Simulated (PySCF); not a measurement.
**Np⁶⁷⁺: ionisation energy**

Np⁶⁷⁺ [Ar] 3d8 (3F) → Np⁶⁸⁺ [Ar] 3d7 (4F), as a difference of total energies. Calculation: PySCF 2.14, in an uncontracted even-tempered set (17 s from 21 bohr⁻², ratio 2.5; 13 p from 27 bohr⁻², ratio 2.5; 7 d from 27 bohr⁻², ratio 2.5; 4 f from 110 bohr⁻², ratio 2.7; 3 g from 160 bohr⁻², ratio 2.7); scalar relativity by spin-free X2C-1e. Correlated levels: outer shells: [Ne] frozen; virtual orbitals above 40 to 60 times the deepest correlated orbital energy dropped. The calculations carry no spin-orbit coupling.

```
                method  ionisation energy (eV)
                   UHF                  8031.8
                   LDA                  8030.3
                   PBE                  8030.8
                  PBE0                  8031.6
                r2SCAN                  8033.7
                   M06                  8034.7
                B2PLYP                  8032.2
    MP2 (outer shells)                  8033.3
SCS-MP2 (outer shells)                  8033.2
```

Spin-orbit coupling is strong in these open shells (close to jj coupling). The scalar numbers leave it out and a first-order estimate fails, so it can dominate the gap to the real levels.

Breit and QED terms and the two-electron picture change are absent.

For comparison: 7950 ± 40 eV (theoretical estimate listed by NIST; NIST Atomic Spectra Database, ionization energies).
